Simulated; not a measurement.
The structure below was handed to an optimiser as a first guess. [InH]+, multiplicity 2.

```xyz
2

In     0.5301     0.1451    -0.7974
H     -0.5301    -0.1451     0.7974
```
Charge +1, spin multiplicity 2.

Level of theory: PBE0/def2-TZVP with def2 ECPs, unrestricted as run.

After 3 energy evaluations the energy has fallen by 1.32 kJ/mol and the intended bonds are there. The end point (C∞v): minimum.

Final geometry:
```xyz
2

In     0.5060     0.1385    -0.7612
H     -0.5060    -0.1385     0.7612
```

No other multiplicity that converged ends lower. At the end point <S²> = 0.76. Spin–orbit coupling is left out, which matters for heavy atoms. Bonds are judged by distance (1.2 times the sum of covalent radii, 1.32 for bridging hydrogen, 1.5 where pieces are held stiffly; atoms across a flat four-ring of two O, N, S or halogen bridges, and doubly bridged s-block atoms, are not joined).
